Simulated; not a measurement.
C₄H₈BF, SMILES CB(C)/C=C\F.

Geometry: B3LYP-D3(BJ)/def2-SVP. The structure was generated by enumeration; whether it is a known compound was not checked. Other conformers were not sampled.

Two levels are set side by side: PBE/def2-SVPD and CAM-B3LYP/def2-SVPD. Energy differences of separate SCF runs at the same geometry; the states with an electron removed or added have multiplicity 2 and 2. Differences are taken from unrounded values.

| quantity | CAM-B3LYP |
|---|---|
| vertical ionisation energy (eV) | 10.23 |
| vertical singlet–triplet gap (eV) | 3.75 |

What does PBE give, and how far is it from CAM-B3LYP? (The exact figures need the calculation; the answer reports its results.)


```
quantity                            PBE  PBE minus CAM-B3LYP
---------------------------------  ----  -------------------
vertical ionisation energy (eV)    9.81                -0.42
vertical singlet–triplet gap (eV)  3.75                 0.00
```
